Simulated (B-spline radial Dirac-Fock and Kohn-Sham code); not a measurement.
**How the binding energies of Pa²⁺ add up**

System: protactinium as Pa²⁺ in the configuration [Rn] 5f2 6d1; nuclear rms radius 5.6995 fm (A = 231).

Model: relaxed Dirac-Fock hole states (ΔSCF) with Breit and QED corrections and a finite nucleus. Program: a radial B-spline solver. Correlation and solid-state effects are left out. Energies are counted from the vacuum level.

All terms are in eV, carry their sign (relaxation lowers the binding energy) and add up to the binding energy; ⟨r⟩ is the mean radius of the orbital in the initial state.

```
  subshell  −ε (Koopmans)  relaxation    Gaunt  retardation  self-energy  vacuum polarisation  binding energy  ⟨r⟩ (bohr)
    K (1s)       113424.2     -103.70  -511.17        49.28      -326.49                80.28        112612.4       0.014
   L1 (2s)        21292.4      -62.17   -61.63         4.75       -52.93                12.52         21132.9       0.057
L2 (2p1/2)        20496.9      -67.91  -104.21        10.07        -4.32                 1.39         20331.9       0.047
L3 (2p3/2)        16867.2      -62.05   -66.43        15.71        -4.81                -0.38         16749.3       0.057
   M1 (3s)         5446.8      -35.19   -12.03         0.91       -12.43                 2.92          5390.9       0.149
M2 (3p1/2)         5086.4      -36.76   -20.48         1.62        -1.32                 0.36          5029.8       0.141
M3 (3p3/2)         4243.7      -33.53   -12.56         3.14        -1.26                -0.12          4199.4       0.159
M4 (3d3/2)         3673.9      -37.20    -9.09         0.87         0.81                -0.13          3629.1       0.137
M5 (3d5/2)         3503.3      -36.13    -6.33         0.96         0.37                -0.12          3462.0       0.143
   N1 (4s)         1431.8      -16.26    -2.67         0.20        -3.28                 0.78          1410.5       0.326
N2 (4p1/2)         1268.9      -16.40    -4.68         0.35        -0.28                 0.09          1248.0       0.324
N3 (4p3/2)         1047.7      -14.69    -2.56         0.74        -0.27                -0.04          1030.8       0.359
N4 (4d3/2)          786.5      -14.94    -1.40         0.11         0.25                -0.04           770.5       0.357
N5 (4d5/2)          745.4      -14.43    -0.75         0.13         0.14                -0.04           730.4       0.367
N6 (4f5/2)          401.3      -15.16     0.18        -0.10         0.21                -0.03           386.4       0.359
N7 (4f7/2)          390.8      -14.89     0.47        -0.10         0.17                -0.03           376.4       0.364
   O1 (5s)          339.0       -6.51    -0.52         0.03        -0.78                 0.19           331.4       0.687
O2 (5p1/2)          274.0       -6.23    -0.92         0.05        -0.04                 0.02           266.8       0.716
O3 (5p3/2)          222.7       -5.44    -0.43         0.15        -0.03                -0.01           216.9       0.791
O4 (5d3/2)          124.0       -4.71    -0.11         0.00         0.07                -0.01           119.3       0.893
O5 (5d5/2)          116.3       -4.48     0.01         0.00         0.05                -0.01           111.8       0.921
 O6,7 (5f)          20.20       -1.86     0.12        -0.02         0.03                 0.00           18.46       1.529
   P1 (6s)          68.18       -1.50    -0.09         0.00        -0.16                 0.04           66.47       1.539
P2 (6p1/2)          47.47       -1.28    -0.14         0.01         0.00                 0.00           46.05       1.702
P3 (6p3/2)          38.43       -0.93    -0.06         0.02         0.00                 0.00           37.46       1.916
 P4,5 (6d)          17.12       -0.21     0.01         0.00         0.01                 0.00           16.92       2.897
```

For the deepest level, K (1s), the Breit terms make up -0.410 % of the binding energy, QED -0.219 % and orbital relaxation -0.092 %.

Spin-orbit splittings: 2p 3582.6 eV, 3p 830.4 eV, 3d 167.1 eV, 4p 217.1 eV, 4d 40.03 eV, 4f 9.94 eV, 5p 49.91 eV, 5d 7.42 eV.

Going to the tabulated ground configuration of the next ion removes an electron from P4,5 (6d), computed at 16.92 eV. NIST lists 18.6 ± 0.4 eV as the ionisation energy of this species (semi-empirical), +1.68 eV from the computed value. Where a p, d or f shell is open in either ion the computed value averages over both j values and all terms, while the table refers to the lowest levels; that difference holds spin-orbit splitting (largest in heavy or highly charged ions), term energies where several electrons share open shells, and correlation, and it can reach 10 % or more.
